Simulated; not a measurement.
Breaking the Zn1–I3 bond in FIZn (SMILES [F][Zn][I]) (multiplicity 1 held, fragments rigid). Energies count from the point at 2.411 Å.
Geometry at that point (charge 0, multiplicity 1):
```xyz
3

Zn     0.0000     0.0000    -1.2169
F      0.0000     0.0000    -2.9743
I      0.0000     0.0000     1.1939
```

R- and RO- levels are restricted; in cc, def2 and unpolarised 6-31G sets they are followed outwards from rest. U- levels take the lowest unrestricted solution at each point, which mixes spins at long bonds. Active spaces are followed from a long bond inwards. Of the coupled-cluster curves, these end over 12 kcal/mol above U-CCSD(T), on another limit or by the restricted method's failure: R-CCSD/def2-SVP. Curves can end on different states.

Frozen-core correlation. Filled d and f shells under p-block atoms count as core.

The values were computed with an electronic-structure code. Values without a source in brackets are computed. In def2 rows elements past Kr take small-core potentials, without spin–orbit coupling.

Energies in kcal/mol.

| R (Å) | R-MP2/def2-SVP | U-SCS-MP2/def2-SVP | R-CCSD/def2-SVP | FIC-MRCISD+Q on CASSCF(6,4)/def2-SVP |
|---|---|---|---|---|
| 1.929 | 68.2 | 69.5 | 70.4 | 70.4 |
| 2.170 | 12.5 | 13.1 | 13.4 | 13.5 |
| 2.411 | 0.0 | 0.0 | 0.0 | 0.0 |
| 2.652 | 5.2 | 4.6 | 4.4 | 4.2 |
| 2.893 | 17.0 | 16.1 | 15.5 | 15.0 |
| 3.255 | 37.7 | 37.7 | 35.0 | 33.9 |
| 3.616 | 56.9 | 60.0 | 52.8 | 50.7 |
| 4.219 | 81.2 | 72.5 | 73.7 | 68.2 |
| 4.822 | 95.6 | 75.4 | 83.8 | 74.2 |
| 5.545 | 102.0 | 75.8 | 88.0 | 75.2 |
| 6.509 | 99.2 | 75.9 | 89.3 | 75.3 |
| 7.715 | 88.3 | 75.9 | 89.7 | 75.3 |

Doubts at one or more of the structures used: a restricted determinant that unrestricted orbitals would lower (R-MP2/def2-SVP, R-CCSD/def2-SVP); a spin-contaminated determinant (U-SCS-MP2/def2-SVP); other coupled-cluster roots lie near (R-CCSD/def2-SVP); T1 above 0.05 (R-CCSD/def2-SVP); active orbitals that take no part (FIC-MRCISD+Q on CASSCF(6,4)/def2-SVP).
